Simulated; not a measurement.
Values are calculated unless marked as measured or tabulated.
Task: Coherent X-ray form factor from a spherical all-electron density. Code: a radial shooting solver on a logarithmic mesh with Libxc functionals. Model: non-relativistic Kohn-Sham, LB94 model potential, spin-polarised, spherical densities, point nucleus.

sin(theta)/lambda (1/angstrom),f0 (electrons)
0.05,94.143
0.1,91.708
0.15,88.062
0.2,83.677
0.25,79.009
0.3,74.405
0.4,66.090
0.5,59.181
0.6,53.413
0.8,44.334
1,37.718
1.25,31.553
1.5,26.507
2,18.766

The species is in the configuration that NIST lists as its ground one. Which atom or ion scatters so?

Result: The einsteinium ion Es4+, [Rn] 5f9. Extrapolating in s^2 from the first two rows gives f0(0) = 95.0, near the electron count 95; among species with that count, the fall with angle is slower the higher Z, and the table is that of Z = 99; from so few rows the species is fixed only to a neighbour or two.

Run time: the calculation behind this took 0.33 s (wall time) on one thread (processor not recorded).
